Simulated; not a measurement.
Reaction (isomerisation): `C[Si](C)(N)F` → `CN([SiH3])CF`

Gas-phase electronic energies from the program, PBE0-D4/def2-TZVP geometries. CCSD(T)/CBS is the MP2 limit (def2-TZVPP, def2-QZVPP) plus CCSD(T) − MP2 in def2-TZVPP, frozen cores. DFT in def2-TZVPP. B3LYP here is the variant with VWN-RPA as its local correlation; programs differ in this. One conformer a species, not always the lowest.

CCSD(T)/CBS gives +90.2 kcal/mol.

Q: Another level gave +89.6 kcal/mol. Which?
A. r2SCAN-D4/def2-TZVPP
B. B3LYP-D4/def2-TZVPP
C. SCS-MP2/def2-TZVPP
D. PBE-D4/def2-TZVPP

A: A. r2SCAN-D4 89.6, B3LYP-D4 86.3, SCS-MP2/def2-TZVPP 87.8, PBE-D4 84.5 kcal/mol.

Largest T1 diagnostic among the species: 0.011.

In def2-TZVPP, CCSD(T) changes the Hartree–Fock value by +1.2 kcal/mol (the triples alone add −0.5 kcal/mol) and MP2 changes it by +4.6 kcal/mol. From PBE to PBE0 (25 % exact exchange), in def2-TZVPP and without D4, ΔE moves by +2.3 kcal/mol.

CCSD(T)/CBS has its own doubt, a few kJ/mol and more with outer-core shells, so smaller differences from it don't rank the levels.

Wall times of runs on species here (13 atoms): PBE-D4/def2-TZVPP single point (2 runs), 2.4 to 3.1 s each; CCSD(T)/def2-TZVPP single point (2 runs), 2.1 to 4.8 min each. They ran on 4 threads of Arm Neoverse V1 or Intel Xeon at 2.8 GHz. The hosts were shared, and the program was a development build.
